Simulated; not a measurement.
Gas-phase electronic energies from the program, PBE0-D4/def2-TZVP geometries. CCSD(T)/CBS is the MP2 limit (def2-TZVPP, def2-QZVPP) plus CCSD(T) − MP2 in def2-TZVPP, frozen cores. DFT in def2-TZVPP. Scalar relativity is left out up to krypton. One conformer a species, not always the lowest.

`FB(CCl)[SiH2]S` + `O[SiH2][CH2][ZnH]` → `O[SiH2]C[SiH2]S` + `F[B]([ZnH])CCl`  (redistribution)

Is it downhill or uphill in electronic energy at CCSD(T)/CBS, and by how much? (An estimate is asked.)

Computed: Uphill: ΔE = +8.3 kJ/mol.

What do these levels give: r2SCAN-D4, PBE0-D4, ωB97X-V, PBE, PBE0, HF/def2-TZVPP, MP2/def2-TZVPP, CCSD/def2-TZVPP, CCSD(T)/def2-TZVPP, HF/def2-QZVPP, MP2/def2-QZVPP, HF/CBS(def2)? (Estimate.)

The program gave: r2SCAN-D4 11.9, PBE0-D4 10.2, ωB97X-V 8.0, PBE 7.2, PBE0 7.0, HF/def2-TZVPP -3.6, MP2/def2-TZVPP 10.0, CCSD/def2-TZVPP 7.0, CCSD(T)/def2-TZVPP 9.3, HF/def2-QZVPP -4.6, MP2/def2-QZVPP 9.1, HF/CBS(def2) -4.7 kJ/mol.

Largest T1 diagnostic among the species: 0.014.

The D4 term adds +5.9 kJ/mol with B3LYP and +3.2 kJ/mol with PBE0; it sums over pairs of atoms, weighted by their polarisabilities, and B3LYP, whose exchange is more repulsive, gets the larger term. In def2-TZVPP, CCSD(T) changes the Hartree–Fock value by +12.9 kJ/mol (the triples alone add +2.3 kJ/mol) and MP2 by +13.6 kJ/mol.

B3LYP here is the variant with VWN-RPA as its local correlation; programs differ in this.

Wall times of runs on species here (8 to 13 atoms): PBE0-D4/def2-TZVPP single point (4 runs), 3.6 to 5 s each; wB97X-V/def2-TZVPP single point (4 runs), 9 to 12 s each; MP2/def2-QZVPP single point (2 runs), 27 to 36 s each; CCSD(T)/def2-TZVPP single point (2 runs), 4.5 to 5.5 min each. They ran on 4 threads of Arm Neoverse V1 or Arm Neoverse V2. The hosts were shared, so the times are rough. The program was a development build.
